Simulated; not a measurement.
Question: The berkelium ion Bk4+ is in [Rn] 5f(5/2: 6, 7/2: 1). Method: Dirac Kohn-Sham, BLYP, spin-unpolarised, spherical densities, finite nucleus; Fermi nuclear charge, rms radius of each element as measured or else 0.836 A^(1/3) + 0.57 fm; computed with a radial shooting solver on a logarithmic mesh with Libxc functionals. Sub-shells are occupied by j as written (lower j first in brackets). One electron is removed from 5f5/2, 6p3/2, 5f7/2, 6p1/2 in turn, with full relaxation. Which removal costs least, and what does each cost?

Answer: 5f7/2 54.239 eV; 5f5/2 56.026 eV; 6p3/2 67.139 eV; 6p1/2 81.697 eV. The 5f7/2 electron leaves first.

Run times: 5 timed runs behind this needed 0.25 to 0.26 s of wall time each (median 0.25 s), on one thread (processor not recorded).
